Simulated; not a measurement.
Results of a calculation; reference values are marked as such.
Coulomb parameter of the 6d shell of the dubnium ion Db3+ in the model configuration [Rn] 5f14 6d1 7s1, as a second difference U = [E(n + 0.5) + E(n - 0.5) - 2 E(n)] / (0.5)^2 with all orbitals relaxed. "Bare": the charge of the atom changes with n. "Screened": the 7s shell takes up the change at fixed total charge, which measures U(6d,6d) + U(7s,7s) - 2 U(6d,7s). Code: a radial shooting solver on a logarithmic mesh with Libxc functionals. Model: scalar-relativistic Kohn-Sham, LDA (Slater exchange, Perdew-Wang correlation), spin-unpolarised, spherical densities, finite nucleus; Fermi nuclear charge, rms radius 5.96 fm (estimated from 0.836 A^(1/3) + 0.57 fm).

case	configuration	E - E(n) (eV)
start	[Rn] 5f14 6d1 7s1	0.000
bare +0.5	[Rn] 5f14 6d1.5 7s1	-13.246
bare -0.5	[Rn] 5f14 6d0.5 7s1	15.887
screened +0.5	[Rn] 5f14 6d1.5 7s0.5	0.414
screened -0.5	[Rn] 5f14 6d0.5 7s1.5	-0.314

U(bare) = 10.566 eV, U(screened by 7s) = 0.399 eV, against the Slater integral F0(6d,6d) = 12.118 eV with frozen orbitals.

Time and hardware: 5 timed runs behind this took 0.2 to 0.21 s of wall time each (median 0.2 s), on one thread (processor not recorded).
